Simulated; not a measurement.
Values are calculated unless marked as measured or tabulated.
Valence configurations of neutral flerovium (all share [Rn]). Level of theory: Dirac Kohn-Sham, PBE, spin-unpolarised, spherical densities, finite nucleus; open shells fill j = l - 1/2 first; Fermi nuclear charge, rms radius 6.1 fm (estimated from 0.836 A^(1/3) + 0.57 fm) (a radial shooting solver on a logarithmic mesh with Libxc functionals). Order these by energy: 5f12 6d10 7s2 7p4; 5f13 6d9.5 7s1 7p4.5; 5f14 6d10 7s2 7p2; 5f14 6d8.5 7s1 7p4.5; 5f13 6d8.5 7s1 7p5.5; 5f13 6d10 7s2 7p3; 5f14 6d9 7s2 7p3; 5f14 6d10 7s1 7p3; 5f13 6d10 7s1 7p4; 5f13 6d9 7s1 7p5.

Answer. From the lowest, in eV above it: 5f14 6d10 7s2 7p2 0.000; 5f14 6d10 7s1 7p3 12.347; 5f14 6d9 7s2 7p3 12.716; 5f14 6d8.5 7s1 7p4.5 34.598; 5f13 6d10 7s2 7p3 95.000; 5f13 6d10 7s1 7p4 109.19; 5f13 6d9.5 7s1 7p4.5 117.85; 5f13 6d9 7s1 7p5 127.12; 5f13 6d8.5 7s1 7p5.5 137.00; 5f12 6d10 7s2 7p4 200.90. A standard periodic table (an extrapolation for this element) lists [Rn] 5f14 6d10 7s2 7p2 as the ground configuration; this level of theory agrees among the configurations tried. The energies are those of spherical spin-averaged densities, not of single terms.

Timing: 10 timed runs behind this needed 0.22 to 0.24 s of wall time each (median 0.23 s), on one thread (processor not recorded).
